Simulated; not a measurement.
N-methylpyrrolidone (NMP), C5H9NO at its PBE0-D4/def2-TZVP geometry, where that method's forces vanish. Charge 0, multiplicity 1.

```xyz
16

C    -1.5709    1.1920   -0.8016
N    -0.4673    0.4182   -0.3176
C    -0.6224   -0.9309    0.1666
C     0.8203   -1.3995    0.3708
C     1.5903   -0.1079    0.6165
C     0.7501    0.9651   -0.0491
O     1.0778    2.1081   -0.2823
H    -2.0138    0.7298   -1.6889
H    -1.1968    2.1825   -1.0593
H    -2.3516    1.2934   -0.0389
H    -1.1957   -0.9462    1.1051
H    -1.1652   -1.5451   -0.5580
H     1.1786   -1.8789   -0.5428
H     0.9067   -2.1227    1.1816
H     2.6039   -0.1002    0.2177
H     1.6558    0.1421    1.6803
```

(1) What forces (eV/Å) does PBE-D4/def2-TZVPP give on these atoms? (An estimate is asked.)

Results:

(1) The calculation gave: 
```
C1  -0.090  0.017 -0.040
N2  -0.307 -0.115 -0.115
C3  -0.074 -0.138  0.015
C4   0.065 -0.079  0.033
C5   0.076 -0.084  0.051
C6   0.139 -0.511  0.174
O7   0.323  1.123 -0.224
H8  -0.108 -0.088 -0.182
H9   0.084  0.221 -0.054
H10 -0.175  0.026  0.150
H11 -0.136 -0.011  0.202
H12 -0.129 -0.140 -0.143
H13  0.075 -0.106 -0.178
H14  0.012 -0.160  0.158
H15  0.212  0.002 -0.069
H16  0.034  0.043  0.222
```

Wall-clock times of runs on this molecule (16 atoms): PBE-D4/def2-TZVPP single point, 6 s; PBE0-D4/def2-TZVPP single point, 6 s; PBE0-D4/def2-TZVP relaxation, 65 s; PBE0-D4/def2-TZVP vibrational analysis, 3.4 min. They ran on one NVIDIA H100 GPU, with 2 threads of AMD EPYC 7R13. The hosts and some GPUs were shared, so the times are rough. The program was a development build.
